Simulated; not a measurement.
Harmonic frequencies (cm⁻¹) at PBE0-D4/def2-TZVP from the program: 129, 184, 234, 258, 306, 344, 466, 520, 577, 616, 856, 925, 1037, 1112, 1140, 1315, 1404, 1469, 1483, 1724, 2708, 3052, 3126, 3152.

Each molecule was computed in one conformer, which needn't be the lowest.

Task: Which molecule is it?
A. `[SiH3]CBS`
B. `CC1(S)OB1F`
C. `CS[S][SnH3]`
D. `[OH][Al]([SH])[CH2]F`

Result: B.

Wall-clock times of runs on species here: PBE0-D4/def2-TZVP vibrational analysis (4 runs), 92 s to 3.5 min each. They ran on 2 to 4 threads of various Arm Neoverse and Intel Xeon processors. Shared hosts; development build.
